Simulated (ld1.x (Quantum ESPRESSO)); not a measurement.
PBE ultrasoft dataset for rhenium, scalar-relativistic all-electron reference.

rhenium (Re), ultrasoft, made with ld1.x (Quantum ESPRESSO) 7.5 (PBE, scalar-relativistic). Core [Xe] 4f14, reference 5d5 6s2 6p0. Waves: 6s (bound): rcut 1.55, rcutus 2.05 bohr; 6s channel at 2.05 Ry: rcut 1.55, rcutus 2.05 bohr; 6p (bound, empty): rcut 3.80, rcutus 4.10 bohr; 6p channel at 2 Ry: rcut 3.80, rcutus 4.10 bohr; 5d (bound): rcut 1.35, rcutus 1.75 bohr; 5d channel at 1.95 Ry: rcut 1.35, rcutus 1.75 bohr. Local part: all-electron potential smoothed inside 1.35 bohr (lloc = -1). Core correction: Bessel-smoothed model core, default radius (core density twice the valence density). Augmentation charge: built from norm-conserving waves at rcut, not smoothed further.

All-electron outer shells of the reference configuration (PBE, scalar-relativistic, ld1.x):

```tsv
shell	level (eV)	outermost node (bohr)	outermost maximum (bohr)
5p	-47.01	0.56	1.06
4f	-42.31	–	0.41
6s	-5.94	1.24	2.57
5d	-5.37	0.62	1.41
6p	-1.32	1.48	3.65
```

(1) Does the generator finish with these settings?

Results:

(1) No. ld1.x (Quantum ESPRESSO) 7.5 stopped with "run_pseudo: Errors in PS-KS equation": the pseudo-atom solver did not find the valence states with the expected number of nodes, which is the usual sign of a ghost state. Before that it printed "Warning: n=1, l=0 expected 0 nodes, found 1".

Run time: the run behind this lasted 0.92 s of wall time on one thread (processor not recorded).
